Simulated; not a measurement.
Computed with an electronic-structure code on PBE0-D4/def2-TZVP structures; ΔE is electronic, products minus reactants. CCSD(T)/CBS adds triple-zeta CCSD(T) − MP2 to the extrapolated MP2 energy (def2 sets, frozen cores). DFT in def2-TZVPP. One conformer a species, not always the lowest.

Reaction (redistribution): `O[SiH](F)S[SiH2]Cl` + `OC(F)[SiH](F)F` → `O[C@@H](F)[Si@H](O)F` + `F[SiH](F)S[SiH2]Cl`

`O[SiH](F)S[SiH2]Cl`:

Cartesian coordinates in Å:
```
O 1.538 1.742 1.527
Si 0.304 1.122 0.676
F 0.431 1.467 -0.875
S 0.335 -0.999 0.873
Si -0.701 -1.557 -0.901
Cl -2.552 -0.678 -0.999
H 2.408 1.348 1.444
H -0.926 1.745 1.179
H -0.877 -3.022 -0.807
H 0.039 -1.167 -2.117
```

`OC(F)[SiH](F)F`:

```xyz
9

O     0.344    1.037   -1.213
C    -0.394    0.037   -0.623
F    -0.331   -1.130   -1.387
Si    0.382   -0.333    1.066
F     0.157    0.927    2.002
F    -0.400   -1.550    1.711
H    -0.115    1.373   -1.989
H    -1.461    0.288   -0.560
H     1.818   -0.649    0.995
```

`O[C@@H](F)[Si@H](O)F`:

Cartesian coordinates in Å:
```
O 1.164 -0.772 -1.090
C 0.756 -0.681 0.229
F 1.836 -0.354 1.048
Si -0.599 0.636 0.446
O -2.025 0.106 -0.129
F -0.047 1.855 -0.436
H 1.353 0.115 -1.420
H 0.438 -1.688 0.518
H -0.824 1.100 1.824
H -2.054 -0.316 -0.990
```

`F[SiH](F)S[SiH2]Cl`:

Cartesian coordinates in Å:
```
F -1.920 0.041 0.605
Si -0.760 1.047 0.995
F -0.818 2.210 -0.079
S 1.110 0.080 0.968
Si 0.924 -0.936 -0.905
Cl 0.138 -2.808 -0.667
H -1.012 1.612 2.327
H 2.296 -1.074 -1.432
H 0.042 -0.172 -1.812
```

```
             level  ΔE (kJ/mol)
           ωB97M-V          1.8
            B2PLYP          2.6
SCS-MP2/def2-QZVPP          3.8
      HF/CBS(def2)          7.6
```

What does CCSD(T)/CBS give? (An estimate is asked.)

The program gave: +2.6 kJ/mol. The listed levels differ from it by -0.8, 0.0, 1.2, 5.0 kJ/mol.

Largest T1 diagnostic among the species: 0.012.

In def2-TZVPP, CCSD(T) changes the Hartree–Fock value by −5.0 kJ/mol (the triples alone add −0.8 kJ/mol) and MP2 changes it by −4.1 kJ/mol.

CCSD(T)/CBS has its own doubt, a few kJ/mol and more with outer-core shells, so smaller differences from it don't rank the levels.

Wall times of runs on species here (9 to 10 atoms): PBE0-D4/def2-TZVPP single point (4 runs), 2.7 to 4.7 s each on 2 to 4 threads, plus one NVIDIA H100 GPU for one of the runs; wB97M-V/def2-TZVPP single point (4 runs), 3.7 to 16 s each on 2 to 4 threads, plus one NVIDIA H100 GPU for one of the runs; PBE0-D4/def2-TZVP relaxation (4 runs), 34 s to 2.3 min each on 2 to 4 threads, plus one NVIDIA H100 GPU for one of the runs; CCSD(T)/def2-TZVPP single point (4 runs), 9.5 s to 4.6 min each on 2 to 4 threads, plus one NVIDIA H100 GPU for one of the runs. They ran on AMD EPYC 7R13 or Arm Neoverse V1 (where recorded). Some hosts and some GPUs were shared with other jobs. The program was a development build.
